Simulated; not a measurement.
All-electron atom: Br+ in [Ar] 3d10 4s2 4p2 4f2 (not the ground configuration).

Method: scalar-relativistic Kohn-Sham, revPBE, spin-polarised, spherical densities, finite nucleus; open shells are filled with parallel spins first; Fermi nuclear charge, rms radius 4.1629 fm; computed with a radial shooting solver on a logarithmic mesh with Libxc functionals.

Energy parts (Ry):
part                        energy
total                  -5209.11531
kinetic                 5321.99510
electron-nucleus      -12494.61396
Hartree                 2146.31335
exchange-correlation    -182.80980

Orbitals (lengths in bohr, moments of r in powers of bohr; <r^-3> diverges for s and p1/2):
| orbital | occ. | eigenvalue (Ry) | <1/r> | <r> | <r^2> | <r^-3> |
|---|---|---|---|---|---|---|
| 1s up | 1 | -981.0711 | 35.66 | 0.04274 | 0.002460 | - |
| 1s down | 1 | -981.0592 | 35.66 | 0.04274 | 0.002460 | - |
| 2s up | 1 | -129.5096 | 7.899 | 0.1895 | 0.04235 | - |
| 2s down | 1 | -129.5036 | 7.899 | 0.1895 | 0.04234 | - |
| 2p up | 3 | -114.4674 | 7.729 | 0.1654 | 0.03349 | 1356 |
| 2p down | 3 | -114.4561 | 7.729 | 0.1654 | 0.03350 | 1356 |
| 3s up | 1 | -19.60103 | 2.595 | 0.5510 | 0.3493 | - |
| 3s down | 1 | -19.58628 | 2.595 | 0.5509 | 0.3490 | - |
| 3p up | 3 | -14.84916 | 2.442 | 0.5636 | 0.3720 | 197.0 |
| 3p down | 3 | -14.83210 | 2.443 | 0.5632 | 0.3713 | 197.1 |
| 3d up | 5 | -6.99385 | 2.156 | 0.5883 | 0.4285 | 23.35 |
| 3d down | 5 | -6.97055 | 2.161 | 0.5858 | 0.4238 | 23.45 |
| 4s up | 1 | -3.33477 | 0.8538 | 1.552 | 2.722 | - |
| 4s down | 1 | -3.13606 | 0.8607 | 1.549 | 2.721 | - |
| 4p up | 2 | -2.28815 | 0.7403 | 1.768 | 3.554 | 20.86 |
| 4p down | 0 | -2.08664 | 0.7371 | 1.787 | 3.655 | 20.90 |
| 4d up | 0 | -0.90090 | 0.5061 | 2.583 | 7.824 | 1.455 |
| 5s up | 0 | -0.83438 | 0.3348 | 3.902 | 17.13 | - |
| 4d down | 0 | -0.75524 | 0.4783 | 2.691 | 8.364 | 1.243 |
| 4f up | 2 | -0.24680 | 0.1848 | 6.272 | 44.49 | 0.01197 |

The highest occupied level is 4f up at -3.358 eV. The configuration is held as typed, so some empty levels lie below it. Spin moment in Bohr magnetons: 4. The electron density at the nucleus is 4.502e+04 e/bohr^3 (large components only). The spin density at the nucleus is -1.295 e/bohr^3 (1s -0.338, 2s 0.109, 3s 0.101, 4s -1.167). The density falls to 0.001 e/bohr^3 at r = 5.47 bohr.

Time and hardware: the calculation behind this took 0.3 s on one thread (processor not recorded).
